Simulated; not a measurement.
The structure below was handed to an optimiser as a first guess. Si(Me)3(OH) (intended: SMILES C[Si](C)(C)O), positions of C3 and O5 exchanged.

```xyz
15

C     -0.2275     1.2451    -1.2966
Si    -0.1851     0.0863     0.2202
C     -1.1199     0.6847     1.4301
C      1.6212    -0.1186     0.7992
O     -0.9848    -1.5903    -0.1675
H      0.3295     0.8333    -2.1311
H      0.1994     2.2191    -1.0708
H     -1.2476     1.4066    -1.6327
H     -0.9782    -2.2375     0.7040
H     -0.4599    -2.1043    -0.9667
H     -2.0179    -1.4667    -0.4758
H      2.2375    -0.5744     0.0312
H      2.0736     0.8363     1.0509
H      1.6795    -0.7503     1.6816
H     -0.9199     1.5306     1.8242
```
Charge 0, spin multiplicity 1.

Level of theory: PBE0/def2-TZVP, restricted as run.

After 53 energy evaluations the energy has fallen by 9.59 eV and it ends as a complex of C3H8Si + H2O (closest contact C3···H11 2.4 Å), SMILES C=[Si](C)C.O. Against the start: No longer counted as bonds: Si2–O5 (1.90 → 3.13 Å), O5–H9 (1.09 → 3.68 Å). Newly counted as bonds: C3–H9 (3.01 → 1.08 Å). The end point (C1): minimum of the loosely bound pieces.

Final geometry:
```xyz
15

C     -0.0622     1.3640    -1.3724
Si     0.0594     0.5462     0.2903
C     -1.2926     0.3058     1.3007
C      1.7604    -0.0544     0.7398
O     -0.9793    -2.1446    -0.9129
H      0.1788     0.6434    -2.1584
H      0.6361     2.2007    -1.4567
H     -1.0739     1.7349    -1.5430
H     -2.2790     0.6795     1.0475
H     -0.7835    -2.9933    -0.5092
H     -1.2969    -1.5841    -0.1855
H      2.1048    -0.7921     0.0101
H      2.4803     0.7683     0.7440
H      1.7569    -0.5159     1.7284
H     -1.2094    -0.1585     2.2775
```

Another start of this set ends 3.12 eV lower at this level (the intended structure, SMILES C[Si](C)(C)O; Cs). Distances between the pieces and their soft modes are only loosely converged. Bonds are judged by distance (1.2 times the sum of covalent radii, 1.32 for bridging hydrogen, 1.5 where pieces are held stiffly; atoms across a flat four-ring of two O, N, S or halogen bridges, and doubly bridged s-block atoms, are not joined).
